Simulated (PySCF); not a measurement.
Predicted microwave data (PBE0/pcSseg-1 in PySCF (dipole) on a GFN2-xTB geometry, gas phase) for one isomer of C4H10FPSi2:

- Rotational constants: A = 1761, B = 480.8, C = 401.4 MHz
- Dipole components: |μa| = 0.86 D, |μb| = 1.46 D, |μc| = 0.59 D
- Inertial defect: -79.09 u·Å²
- κ: -0.88

**Question.** Which candidate fits, each taken in the one conformer that was computed?
A. `[CH3:1][SiH2:2][C@H:3]([F:4])[C:5]#[C:6][SiH2:7][PH2:8]` with C1–Si2–C3–F4 175°, C6–Si7–P8–H -167° and -74°
B. `[CH3:1][SiH2:2][PH:3][SiH2:4][C:5]#[C:6][CH2:7][F:8]` with C1–Si2–P3–Si4 169°, Si2–P3–Si4–C5 -168°

**Answer.** A. It is C[SiH2][C@H](F)C#C[SiH2]P, an asymmetric top, point group C1. The candidates at the same level (rigid rotor, commonest isotopes):

```csv
SMILES,A (MHz),B (MHz),C (MHz),μa (D),μb (D),μc (D),Δ (u·Å²),point group,rotor
C[SiH2]P[SiH2]C#CCF,4465,315.6,301.8,1.84,1.18,0.12,-39.92,C1,near-prolate asymmetric top
C[SiH2][C@H](F)C#C[SiH2]P,1761,480.8,401.4,0.86,1.46,0.59,-79.09,C1,asymmetric top
```

`C[SiH2]P[SiH2]C#CCF` has A 153 % too high. No structure here is proved a minimum.

Time and hardware: of two timed runs behind this (PBE0/pcSseg-1 NMR shielding; inputs of 18 atoms), the shorter took 47 s of wall time and the longer 70 s, on one thread of Arm Neoverse N1 or Arm Neoverse V2. The hosts were shared with other jobs.
